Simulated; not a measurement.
Isolated molecules relaxed with PBE0-D4/def2-TZVP; ΔE leaves out vibrations. CCSD(T)/CBS is the MP2 limit (def2-TZVPP, def2-QZVPP) plus CCSD(T) − MP2 in def2-TZVPP, frozen cores. This one scheme is used for every species. Functionals use def2-TZVPP. B3LYP here is the variant with VWN-RPA as its local correlation; programs differ in this. For Ge outer-core shells are correlated without core-valence functions, which leaves a few kJ/mol of doubt a bond. Scalar relativity is left out up to krypton. One conformer a species, not always the lowest.

Reaction (formal hydrolysis of a C–N bond): `N[CH2][GeH2][NH2]` + H₂O → `[NH2][GeH2][CH2]O` + NH₃

| level | ΔE (eV) |
| --- | --- |
| r2SCAN-D4 | 0.01 |
| ωB97X-V | 0.05 |
| B3LYP | 0.02 |
| SCS-MP2/def2-TZVPP | 0.11 |
| CCSD/def2-TZVPP | 0.10 |
| MP2/def2-QZVPP | 0.14 |
| HF/CBS(def2) | 0.14 |
| MP2/CBS(def2) | 0.14 |

Task: What does CCSD(T)/CBS give? (Best estimate.)

Result: The calculation gave: +0.11 eV. The listed levels differ from it by -0.10, -0.06, -0.09, 0.00, -0.01, 0.03, 0.03, 0.03 eV.

Largest T1 diagnostic among the species: 0.011.

From PBE to PBE0 (25 % exact exchange), in def2-TZVPP and without D4, ΔE moves by +0.05 eV.

CCSD(T)/CBS has its own doubt, a few kJ/mol and more with outer-core shells, so smaller differences from it don't rank the levels.

Wall times of runs on species here (3 to 12 atoms): PBE0-D4/def2-TZVPP single point (4 runs), 0.2 to 4.9 s each; CCSD(T)/def2-TZVPP single point (4 runs), 0.3 s to 4.8 min each. They ran on 2 to 4 threads of various AMD EPYC and Arm Neoverse processors (where recorded). Some hosts were shared with other jobs. The program was a development build.
